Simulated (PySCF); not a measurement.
In(H)2(Me)(HOMe) (C₂H₉InO), SMILES CO.[CH3][InH2] (of its parts, which are bonded in the computed structure), neutral, multiplicity 1.

The structure is a stationary point at PBE0-D3(BJ)/def2-SVP. The structure was generated by enumeration; whether it is a known compound was not checked. The def2 effective core potentials stand for the cores of In; spin–orbit coupling is left out.

These are PBE0-D3(BJ)/def2-SVP run with PySCF values and carry that method's errors.

Frequencies are harmonic and unscaled.

```
mode  ν (cm⁻¹)  IR (km/mol)  Raman (Å⁴/amu)  depolarisation  moving atoms (share of kinetic energy)
----  --------  -----------  --------------  --------------  --------------------------------------
1           25          1.2             1.1            0.74                          C 47 %, H 42 %
2           31          0.2             0.2            0.72                                  H 93 %
3           87          4.2             1.6            0.75                   H 66 %, C 20 %, O 8 %
4          107          1.7             1.0            0.72                  C 39 %, H 30 %, O 26 %
5          145          1.9             0.4            0.67          H 52 %, O 24 %, C 14 %, In 9 %
6          236         21.3             1.7            0.71                 O 65 %, H 19 %, In 12 %
7          334         44.8             6.0            0.75                                  H 94 %
8          371         24.1            16.8            0.75                          H 88 %, O 10 %
9          438        137.0             5.4            0.75                                  H 93 %
10         495         49.6            16.9            0.16                 C 66 %, H 23 %, In 12 %
11         544         79.9             6.6            0.74                                  H 94 %
12         622        177.0            26.5            0.71                                  H 97 %
13         699        123.7             1.7            0.68                          H 84 %, C 15 %
14         724         74.3             2.4            0.74                          H 83 %, C 16 %
15        1083         36.6             3.4            0.48                                  H 92 %
16        1106        102.5             5.6            0.27                          C 47 %, O 46 %
17        1178          0.5             3.4            0.75                          H 77 %, C 18 %
18        1182          2.1            12.0            0.13                          H 82 %, C 18 %
19        1351         20.9             1.2            0.65                  H 75 %, C 15 %, O 10 %
20        1432          0.6             9.2            0.75                                  H 95 %
21        1433          1.0             8.2            0.74                                  H 95 %
22        1467          3.5            11.2            0.75                                  H 92 %
23        1475          9.5             9.8            0.75                                  H 93 %
24        1483          7.6            13.3            0.75                                  H 96 %
25        1722        365.3            89.5            0.56                                  H 99 %
26        1741        192.4           236.0            0.09                                 H 100 %
27        3047         38.3           124.6            0.04                                  H 97 %
28        3058         13.2           141.5            0.01                                  H 97 %
29        3140         20.3            81.3            0.68                          H 90 %, C 10 %
30        3163          9.9            96.3            0.75                           H 91 %, C 9 %
31        3176          7.9            94.2            0.75                          H 90 %, C 10 %
32        3184          6.4            41.3            0.73                          H 90 %, C 10 %
33        3878         91.0            53.1            0.20                                  H 94 %
```
